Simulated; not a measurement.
The numbers below are computed, except where a source is named.
All-electron atom: Rf5+ in [Rn] 5f13 (the NIST ground configuration). Code: a radial shooting solver on a logarithmic mesh with Libxc functionals. Model: scalar-relativistic Kohn-Sham, exchange-only LDA, spin-polarised, spherical densities, finite nucleus; open shells are filled with parallel spins first (spin-orbit coupling, left out, can overturn this in heavy ions); Fermi nuclear charge, rms radius 5.95 fm (estimated from 0.836 A^(1/3) + 0.57 fm).

Unscreened Slater integrals over Kohn-Sham orbitals (eV). They are taken over the spin-up orbitals. Empty in this configuration: 6d.

integral,value
"F0(5f,5f)",27.186
"F2(5f,5f)",13.674
"F4(5f,5f)",9.0129
"F6(5f,5f)",6.6526
"F0(5f,6p)",20.349
"F2(5f,6p)",8.5990
"G2(5f,6p)",4.8883
"G4(5f,6p)",3.7432
"F0(5f,6s)",23.677
"G3(5f,6s)",6.8549
"F0(5f,6d)",15.873
"F2(5f,6d)",5.1447
"F4(5f,6d)",2.6767
"G1(5f,6d)",2.2462
"G3(5f,6d)",1.8810
"G5(5f,6d)",1.4771
"F0(6p,6p)",17.639
"F2(6p,6p)",9.7167
"F0(6p,6s)",19.280
"G1(6p,6s)",11.710
"F0(6p,6d)",14.666
"F2(6p,6d)",7.3650
"G1(6p,6d)",8.2716
"G3(6p,6d)",5.2498
"F0(6s,6s)",21.782
"F0(6s,6d)",15.408
"G2(6s,6d)",4.0437
"F0(6d,6d)",13.001
"F2(6d,6d)",7.1188
"F4(6d,6d)",4.8325

Derived for the open shells (J is the average intra-shell exchange parameter used in DFT+U). 5f: F4/F2 = 0.659, F6/F2 = 0.487, J = (286 F2 + 195 F4 + 250 F6)/6435 = 1.139 eV.

The calculation behind this took 0.45 s of wall time on one thread (processor not recorded).
